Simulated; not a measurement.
Computed with an electronic-structure code on PBE0-D4/def2-TZVP structures; ΔE is electronic, products minus reactants. CBS: MP2 limit from def2 TZ/QZ plus the TZ coupled-cluster correction, frozen cores. Functionals use def2-TZVPP. For Se outer-core shells are correlated without core-valence functions, which leaves a few kJ/mol of doubt a bond. Scalar relativity is left out up to krypton. Each species was taken in one conformer, which may not be the lowest.

`[NH2][Al]([Cl])[CH2][SiH3]` + `O[SiH2][SeH]` → `O[SiH2][Se][SiH3]` + `[CH3][Al]([NH2])[Cl]`  (ligand exchange at the Si–C bond)

`[NH2][Al]([Cl])[CH2][SiH3]`:

```xyz
12

N     0.323    2.202    0.052
Al    1.090    0.697    0.536
Cl    3.150    0.769    0.948
C     0.094   -0.959    0.676
Si   -1.030   -1.288   -0.775
H     0.794    3.088   -0.031
H    -0.648    2.292   -0.198
H    -0.519   -0.917    1.584
H     0.794   -1.791    0.800
H    -0.242   -1.354   -2.037
H    -1.790   -2.561   -0.637
H    -2.017   -0.180   -0.916
```

`O[SiH2][SeH]`:

```xyz
7

O    -0.712   -0.653    1.315
Si    0.209    0.352    0.400
Se    1.075   -0.651   -1.458
H    -1.358   -1.199    0.864
H    -0.559    1.530   -0.072
H     1.339    0.745    1.267
H     0.006   -0.125   -2.317
```

`O[SiH2][Se][SiH3]`:

```xyz
10

O     1.251   -0.469   -2.090
Si    1.381   -0.405   -0.456
Se    0.528    1.519    0.420
Si   -1.435    0.545    1.044
H     0.399   -0.258   -2.477
H     2.830   -0.456   -0.172
H     0.660   -1.531    0.196
H    -1.235   -0.396    2.174
H    -2.340    1.646    1.457
H    -2.038   -0.194   -0.096
```

`[CH3][Al]([NH2])[Cl]`:

Z-matrix (Å, degrees):
```
C
Al 1 1.937
H 1 1.094 2 110.8
H 1 1.093 2 112.1 3 -120.8
H 1 1.094 2 110.8 3 118.4
N 2 1.760 1 123.8 3 120.3
Cl 2 2.107 1 120.5 3 -59.7
H 6 1.007 2 124.5 1 -180.0
H 6 1.007 2 124.9 1 0.0
```

```tsv
level	ΔE (kJ/mol)
PBE0-D4	-59.6
r2SCAN	-58.7
CCSD/def2-TZVPP	-54.1
HF/def2-QZVPP	-57.4
```

(1) What does CCSD(T)/CBS give? (Estimate.)

Largest T1 diagnostic among the species: 0.011.

Answers

(1) The program gave: -58.9 kJ/mol. The listed levels differ from it by -0.7, 0.2, 4.8, 1.5 kJ/mol.

CCSD(T)/CBS has its own doubt, a few kJ/mol and more with outer-core shells, so smaller differences from it don't rank the levels.

Wall times of runs on species here (7 to 12 atoms): PBE0-D4/def2-TZVPP single point (4 runs), 2.7 to 4.8 s each on 2 to 4 threads; MP2/def2-QZVPP single point (4 runs), 17 to 36 s each on 2 to 4 threads; PBE0-D4/def2-TZVP relaxation (3 runs), 23 to 50 s each on 2 to 4 threads; CCSD(T)/def2-TZVPP single point (4 runs), 59 s to 4.2 min each on 2 to 4 threads; PBE0-D4/def2-TZVP vibrational analysis (2 runs), 97 s to 2.3 min each on 2 threads. They ran on Arm Neoverse V1 or Intel Xeon at 2.6 GHz (where recorded). Some hosts were shared, so the times are rough. The program was a development build.
